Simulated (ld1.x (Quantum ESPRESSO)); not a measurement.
# polonium (Po): TM pseudisation with PBE, scalar-relativistic reference atom.

```json
{
  "Element": "polonium",
  "Generator": "ld1.x (Quantum ESPRESSO) 7.5",
  "Type": "norm-conserving Troullier–Martins (Kleinman–Bylander form)",
  "Functional": "PBE",
  "Relativity": "scalar-relativistic",
  "Frozen core": "[Xe] 4f14 5d10",
  "Valence charge": "6",
  "Reference configuration": "6s1.5 6p4.5",
  "Partial waves": "6s (bound): rc 1.80 bohr; 6p (bound): rc 2.05 bohr; 6d channel at 0.25 Ry: rc 1.75 bohr",
  "Local potential": "all-electron potential smoothed inside 1.35 bohr (lloc = -1)",
  "Core correction": "none"
}
```

All-electron outer shells of the reference configuration (PBE, scalar-relativistic, ld1.x):

| shell | level (eV) | outermost node (bohr) | outermost maximum (bohr) |
| --- | --- | --- | --- |
| 5p | -107.05 | 0.47 | 0.83 |
| 5d | -34.03 | 0.50 | 0.99 |
| 6s | -17.41 | 0.96 | 1.79 |
| 6p | -5.95 | 1.11 | 2.30 |

(1) Estimate the cutoffs (Ry, on a coarse ladder) from which the occupation-weighted sum of valence levels, in a spherical-Bessel basis at the reference potential, stays within 10 and 1 mRy of its value at 400 Ry.

(2) What does a ghost test show?

(3) Tests: 6s2 6p4; 6s2 6p3; 6s2 6p2; 6s1 6p5; 6s0 6p6; 6s2 6p0; 6s1 6p4. Which has the largest error in its energy relative to the reference configuration, and how large is it?

## Answers

(1) 30 Ry and 45 Ry.

(2) Ghost states, extra bound levels that the all-electron valence spectrum of the same l lacks: s at -212.3 eV, d at -92.4 eV, p at -77.6 eV, d at -4.7 eV. A true bound ghost makes a file unfit for plane-wave use.

(3) 6s0 6p6, with +27 meV (all-electron minus pseudo) on +17.54 eV.

Timing: the calculation behind this took 2.1 s of wall time on one thread (processor not recorded).
